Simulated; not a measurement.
Reactions of CH4BrClSi, SMILES `C[SiH](Cl)Br`.

Calculated with an electronic-structure code (gas phase, PBE0-D4/def2-TZVP geometries, no zero-point term in ΔE). CCSD(T)/CBS adds triple-zeta CCSD(T) − MP2 to the extrapolated MP2 energy (def2 sets, frozen cores). This one scheme is used for every species. Functionals use def2-TZVPP. Elements past krypton have def2 core potentials. For Br, Ge, Sn outer-core shells are correlated without core-valence functions, which leaves a few kJ/mol of doubt a bond. Scalar relativity is left out up to krypton. One conformer a species, not always the lowest.

```json
{"reaction": "`C[SiH](Cl)Br` + `[OH][SnH]([OH])[OH]` → `C[O][SnH]([OH])[OH]` + `Cl[SiH2]Br`", "HF/CBS(def2) (kcal/mol)": "24.3", "PBE0-D4 (kcal/mol)": "28.1"}
{"reaction": "`C[SiH](Cl)Br` + `[F][GeH]([Cl])[GeH3]` → `C[SiH](Cl)[GeH3]` + `[F][GeH]([Cl])[Br]`", "HF/CBS(def2) (kcal/mol)": "9.2", "PBE0-D4 (kcal/mol)": "8.6"}
{"reaction": "`C[SiH](Cl)Br` + H–F → `CF` + `Cl[SiH2]Br`", "HF/CBS(def2) (kcal/mol)": "19.3", "PBE0-D4 (kcal/mol)": "26.2"}
{"reaction": "`C[SiH](Cl)Br` + `BN` → `BN[SiH](C)Cl` + HBr", "HF/CBS(def2) (kcal/mol)": "10.6", "PBE0-D4 (kcal/mol)": "12.2"}
{"reaction": "`C[SiH](Cl)Br` + H₂S → `C[SiH](S)Cl` + HBr", "HF/CBS(def2) (kcal/mol)": "10.4", "PBE0-D4 (kcal/mol)": "8.0"}
```

Task: Give the CCSD(T)/CBS values in the same order. (An estimate is asked.)

Result: the program gave: 28.0, 9.8, 27.4, 11.0, 9.0 kcal/mol.

Largest T1 diagnostic: 0.014, for `[OH][SnH]([OH])[OH]`.

Wall times of runs on species here (2 to 12 atoms): PBE0-D4/def2-TZVPP single point (14 runs), 0.15 to 4.5 s each; PBE0-D4/def2-TZVP relaxation (14 runs), 0.6 to 63 s each; CCSD(T)/def2-TZVPP single point (14 runs), 0.25 s to 3.6 min each; PBE0-D4/def2-TZVP vibrational analysis (13 runs), 1.2 s to 2.6 min each. They ran on 2 to 4 threads of various AMD EPYC, Arm Neoverse and Intel Xeon processors (where recorded). Some hosts were shared with other jobs. The program was a development build.
